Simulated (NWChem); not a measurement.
```tsv
	SMILES	formula	geometry optimised at
A	[OH][Mg][Br]	MgHOBr	PBE0/def2-SVP
B	[Ca]([SH])[OH]	CaH2SO	PBE0/def2-SVP
C	[SeH][Al]([OH])[F]	AlH2SeOF	PBE0/def2-SVP
D	[CH3][Be][Cl]	CH3BeCl	B3LYP/6-31G* (spherical d)
```

Task: Rank by dipole moment, lowest first, as NWChem gives it at PBE/def2-TZVP. Flexible species stand in one conformer each, which need not be the lowest.

Result: D (1.05 D), C (1.45 D), A (1.95 D), B (3.92 D)
